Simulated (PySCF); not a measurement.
A PySCF script (with the pyscf-properties extension) for the NMR shieldings of butyl vinyl ether (SMILES C(OC=C)CCC), on a PBE0-D3(BJ)/def2-SVP geometry:

```python
import basis_set_exchange as bse
import numpy as np
from pyscf import gto, dft
from pyscf.prop import nmr

atoms = """
C     3.500148    0.234659   -0.015617
C     2.865149   -0.754530    0.624186
O     1.544203   -0.945714    0.748384
C     0.687213   -0.006108    0.145307
C    -0.743894   -0.409835    0.415461
C    -1.752857    0.544487   -0.206506
C    -3.195275    0.154954    0.073319
H     2.985929    1.041534   -0.539646
H     4.590395    0.242026   -0.018200
H     3.413909   -1.549406    1.139062
H     0.884721    0.035549   -0.943577
H     0.893929    1.003768    0.549748
H    -0.899297   -1.431772    0.029670
H    -0.895326   -0.465548    1.506928
H    -1.567321    1.567477    0.166633
H    -1.587566    0.590134   -1.297717
H    -3.902343    0.858557   -0.391358
H    -3.419869   -0.850401   -0.317490
H    -3.401848    0.140170    1.155452
"""
names = dict.fromkeys(["C", "O", "H"], "pcSseg-1")
basis = {el: gto.basis.parse(bse.get_basis(n, elements=[el], fmt="nwchem")) for el, n in names.items()}
mol = gto.M(atom=atoms, basis=basis, charge=0, verbose=0)
mf = dft.RKS(mol, xc="PBE0")
mf.grids.level = 2
mf.grids.alignment = dft.numint.BLKSIZE   # the property module wants whole blocks of grid points
mf.conv_tol = 1e-9
mf.kernel()

calc = nmr.RKS(mf)   # GIAO
C = mf.mo_coeff
Co = C[:, mf.mo_occ > 0]
resp = mf.gen_response(singlet=True, hermi=2)
def vind(x):   # induced exchange potential for any number of trial vectors
    d = np.einsum("pi,xij,qj->xpq", C, 2 * x.reshape(-1, C.shape[1], Co.shape[1]), Co, optimize=True)
    return np.einsum("xpq,pi,qj->xij", resp(d - d.transpose(0, 2, 1)), C, Co, optimize=True).ravel()
mo1, _ = nmr.rhf.solve_mo1(calc, with_cphf=vind)
sigma = calc.kernel(mo1)
for i, s in enumerate(sigma):   # ppm
    print("%2d %-2s %9.2f" % (i, mol.atom_pure_symbol(i), np.trace(s) / 3))
```

Q: What are the results?

A: 
```
 0 C      97.39
 1 C      25.29
 2 O     190.01
 3 C     116.64
 4 C     150.20
 5 C     162.96
 6 C     168.06
 7 H      27.21
 8 H      27.26
 9 H      24.63
10 H      27.97
11 H      27.98
12 H      29.69
13 H      29.71
14 H      30.15
15 H      30.14
16 H      30.00
17 H      30.27
18 H      30.27
```

These numbers come from an equivalent density-fitted implementation of the same equations, which agrees with the script to about 0.01 ppm for H and up to a few tenths of a ppm for heavy atoms, so last digits may differ.

Q: Turn these shieldings into chemical shifts. References, each an isolated molecule treated in the same way: TMS for 13C (184.41 ppm) and 1H (31.27 ppm); 17O (334.56 ppm) against H2O.

A: Averaging equivalent atoms: C 1: 159.1; C 0: 87.0; C 3: 67.8; C 4: 34.2; C 5: 21.4; C 6: 16.3; O 2: 144.6; H 9: 6.63; H 7: 4.05; H 8: 4.01; H 10/11: 3.29; H 12/13: 1.57; H 14/15: 1.12; H 16/17/18: 1.09 ppm. Experimental scales use liquid or dissolved standards, which lie at an offset from isolated H2O (liquid H2O: subtract about 36 ppm).

Size and cost of the density-fitted run: 179 basis functions, of the order of 21 core-seconds.
